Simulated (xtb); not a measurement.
C₃H₁₀O₂Si, SMILES O([Si@H](O)C)CC. All values are semi-empirical tight-binding results from xtb (GFN2-xTB unless named), good for trends rather than for accurate numbers. Geometry optimised at GFN2-xTB. The structure was generated by enumeration; whether it is a known compound was not checked. The values are those of a single conformer.

```yaml
orbital_gap: 7.17 eV
dipole_moment: 1.85 D
zero_point_energy: 80.3 kcal/mol
G − E(el) at 298.15 K (modified RRHO): 58.6 kcal/mol
static polarisability (D4 model): 77.6 bohr³
solvation energy, GFN2-xTB/ALPB(water): -4.5 kcal/mol
solvation energy, GFN2-xTB/ALPB(chcl3): -5.5 kcal/mol
```
